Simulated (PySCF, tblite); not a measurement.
Isomers of C2H13FSi5, one GFN2-xTB conformer each. Single-point energies are computed at PBE0/pcSseg-1 (PySCF, gas phase, no added dispersion term), electronic only.

**Question.** Rank them by PBE0/pcSseg-1 energy, lowest first (kcal/mol).
A. `[F:1][CH2:2][SiH:3]1[SiH2:4][SiH2:5][CH2:6][SiH2:7][SiH2:8]1` with F1–C2–Si3–Si4 -59°, C2–Si3–Si4–Si5 84°, Si3–Si4–Si5–C6 -11°, Si4–Si5–C6–Si7 67°, Si5–C6–Si7–Si8 -67°
B. `[CH3:1][CH2:2][Si@@H:3]1[SiH2:4][SiH2:5][SiH2:6][Si@H:7]1[F:8]` with C1–C2–Si3–Si4 -63°, C2–Si3–Si4–Si5 -108°, Si3–Si4–Si5–Si6 5°, Si4–Si5–Si6–Si7 -16°, Si5–Si6–Si7–F8 -87°
C. `[F:1][Si@H:2]1[CH2:3][SiH2:4][SiH2:5][SiH2:6][CH2:7][SiH2:8]1` with F1–Si2–C3–Si4 22°, Si2–C3–Si4–Si5 55°, C3–Si4–Si5–Si6 22°, Si4–Si5–Si6–C7 -78°
D. `[CH3:1][CH2:2][Si@@H:3]1[SiH2:4][SiH2:5][Si@H:6]1[SiH2:7][F:8]` with C1–C2–Si3–Si4 -64°, Si5–Si6–Si7–F8 55°
E. `[CH3:1][CH2:2][Si:3]1([F:4])[SiH2:5][SiH2:6][SiH2:7][SiH2:8]1` with C1–C2–Si3–F4 177°, C2–Si3–Si5–Si6 -140°, Si3–Si5–Si6–Si7 10°, Si5–Si6–Si7–Si8 -9°, Si6–Si7–Si8–Si3 3°
F. `[CH2:1]=[CH:2][SiH2:3][Si:4]([SiH3:5])([SiH3:6])[SiH2:7][F:8]` with C1–C2–Si3–Si4 89°, C2–Si3–Si4–Si5 60°, Si3–Si4–Si7–F8 -59°
G. `[CH3:1][CH2:2][Si@@H:3]1[SiH2:4][SiH2:5][Si@H:6]([F:7])[SiH2:8]1` with C1–C2–Si3–Si4 56°, C2–Si3–Si4–Si5 -99°, Si3–Si4–Si5–Si6 -5°, Si4–Si5–Si6–F7 103°, Si5–Si6–Si8–Si3 21°
H. `[CH3:1][Si@@H:2]1[SiH2:3][SiH2:4][SiH2:5][Si@@H:6]1[CH2:7][F:8]` with Si5–Si6–C7–F8 -59°, C1–Si2–Si3–Si4 -134°, Si2–Si3–Si4–Si5 -2°, Si3–Si4–Si5–Si6 15°, Si4–Si5–Si6–C7 87°
I. `[CH3:1][CH2:2][Si@@H:3]1[SiH2:4][SiH2:5][Si@@H:6]([F:7])[SiH2:8]1` with C1–C2–Si3–Si4 57°, C2–Si3–Si4–Si5 -95°, Si3–Si4–Si5–Si6 -23°, Si4–Si5–Si6–F7 -96°, Si5–Si6–Si8–Si3 -4°
J. `[CH3:1][CH2:2][Si@@H:3]1[SiH2:4][SiH2:5][Si@@H:6]1[SiH2:7][F:8]` with C1–C2–Si3–Si4 169°, Si5–Si6–Si7–F8 -57°

**Answer.** C (0.0), E (4.9), G (7.3), I (8.0), B (8.6), J (15.9), D (16.3), F (36.9), H (42.5), A (45.9).

As drawn, the lowest has an Si–F bond, which the highest lacks. Neighbours under 2.5 kcal/mol apart (CC[Si]1(F)[SiH2][SiH2][SiH2][SiH2]1 and CC[Si@@H]1[SiH2][SiH2][Si@H](F)[SiH2]1; CC[Si@@H]1[SiH2][SiH2][Si@H](F)[SiH2]1 and CC[Si@@H]1[SiH2][SiH2][Si@@H](F)[SiH2]1; CC[Si@@H]1[SiH2][SiH2][Si@@H](F)[SiH2]1 and CC[Si@@H]1[SiH2][SiH2][SiH2][Si@H]1F; CC[Si@@H]1[SiH2][SiH2][Si@@H]1[SiH2]F and CC[Si@@H]1[SiH2][SiH2][Si@H]1[SiH2]F) can change places with a better method, another conformer or zero-point energy. CC[Si@@H]1[SiH2][SiH2][Si@H](F)[SiH2]1 and CC[Si@@H]1[SiH2][SiH2][Si@@H](F)[SiH2]1 are stereoisomers, 0.7 kcal/mol apart in the conformers taken. CC[Si@@H]1[SiH2][SiH2][Si@@H]1[SiH2]F and CC[Si@@H]1[SiH2][SiH2][Si@H]1[SiH2]F are stereoisomers, 0.4 kcal/mol apart in the conformers taken. GFN2-xTB itself gives, in the same order: 0.0, 14.8, 12.9, 12.9, 13.4, 20.2, 20.8, 27.0, 61.3, 51.0. Both levels put the same isomer lowest; measured from each level's own lowest isomer, the values differ by up to 18.8 kcal/mol (C[Si@@H]1[SiH2][SiH2][SiH2][Si@@H]1CF: 61.3 against 42.5).

**Question.** Which frontier levels, dipoles and rotational constants go with these structures?

**Answer.** 
```csv
SMILES,"HOMO (eV, PBE0/pcSseg-1)",LUMO (eV),dipole (D),"A, B, C (MHz)"
F[Si@H]1C[SiH2][SiH2][SiH2]C[SiH2]1,-8.21,-0.94,1.55,"879.6, 835.0, 514.1"
CC[Si]1(F)[SiH2][SiH2][SiH2][SiH2]1,-7.66,-1.80,1.64,"1027, 615.5, 512.6"
CC[Si@@H]1[SiH2][SiH2][Si@H](F)[SiH2]1,-7.72,-1.76,1.30,"925.7, 720.6, 578.7"
CC[Si@@H]1[SiH2][SiH2][Si@@H](F)[SiH2]1,-7.72,-1.78,2.44,"1055, 647.7, 518.8"
CC[Si@@H]1[SiH2][SiH2][SiH2][Si@H]1F,-7.59,-1.77,2.18,"957.3, 649.4, 472.7"
CC[Si@@H]1[SiH2][SiH2][Si@@H]1[SiH2]F,-7.62,-1.68,1.26,"910.7, 686.8, 465.2"
CC[Si@@H]1[SiH2][SiH2][Si@H]1[SiH2]F,-7.61,-1.65,2.34,"1092, 514.3, 417.9"
C=C[SiH2][Si]([SiH3])([SiH3])[SiH2]F,-7.73,-1.15,2.03,"878.7, 523.1, 488.9"
C[Si@@H]1[SiH2][SiH2][SiH2][Si@@H]1CF,-7.61,-1.31,1.73,"904.1, 776.4, 555.2"
FC[SiH]1[SiH2][SiH2]C[SiH2][SiH2]1,-7.96,-1.02,1.13,"857.5, 764.9, 567.8"
```

**Question.** What happens when harmonic zero-point energies from GFN2-xTB frequencies are added?

**Answer.** 
```json
{"SMILES": "F[Si@H]1C[SiH2][SiH2][SiH2]C[SiH2]1", "ZPE (kcal/mol)": "81.9", "electronic (kcal/mol)": "0.0", "with ZPE (kcal/mol)": "0.0"}
{"SMILES": "CC[Si]1(F)[SiH2][SiH2][SiH2][SiH2]1", "ZPE (kcal/mol)": "83.9", "electronic (kcal/mol)": "4.9", "with ZPE (kcal/mol)": "7.0"}
{"SMILES": "CC[Si@@H]1[SiH2][SiH2][Si@H](F)[SiH2]1", "ZPE (kcal/mol)": "84.0", "electronic (kcal/mol)": "7.3", "with ZPE (kcal/mol)": "9.4"}
{"SMILES": "CC[Si@@H]1[SiH2][SiH2][Si@@H](F)[SiH2]1", "ZPE (kcal/mol)": "84.0", "electronic (kcal/mol)": "8.0", "with ZPE (kcal/mol)": "10.2"}
{"SMILES": "CC[Si@@H]1[SiH2][SiH2][SiH2][Si@H]1F", "ZPE (kcal/mol)": "83.9", "electronic (kcal/mol)": "8.6", "with ZPE (kcal/mol)": "10.7"}
{"SMILES": "CC[Si@@H]1[SiH2][SiH2][Si@@H]1[SiH2]F", "ZPE (kcal/mol)": "83.5", "electronic (kcal/mol)": "15.9", "with ZPE (kcal/mol)": "17.6"}
{"SMILES": "CC[Si@@H]1[SiH2][SiH2][Si@H]1[SiH2]F", "ZPE (kcal/mol)": "83.5", "electronic (kcal/mol)": "16.3", "with ZPE (kcal/mol)": "18.0"}
{"SMILES": "C=C[SiH2][Si]([SiH3])([SiH3])[SiH2]F", "ZPE (kcal/mol)": "78.3", "electronic (kcal/mol)": "36.9", "with ZPE (kcal/mol)": "33.4"}
{"SMILES": "C[Si@@H]1[SiH2][SiH2][SiH2][Si@@H]1CF", "ZPE (kcal/mol)": "82.7", "electronic (kcal/mol)": "42.5", "with ZPE (kcal/mol)": "43.4"}
{"SMILES": "FC[SiH]1[SiH2][SiH2]C[SiH2][SiH2]1", "ZPE (kcal/mol)": "81.5", "electronic (kcal/mol)": "45.9", "with ZPE (kcal/mol)": "45.5"}
```

The zero-point energies span 5.7 kcal/mol. The order is unchanged.

Wall times with 21 atoms in the input: PBE0/pcSseg-1 NMR shielding in PySCF (10 runs), 54 s to 2.5 min each. They ran on one thread of various Arm Neoverse and Intel Xeon processors. The hosts were shared with other jobs.
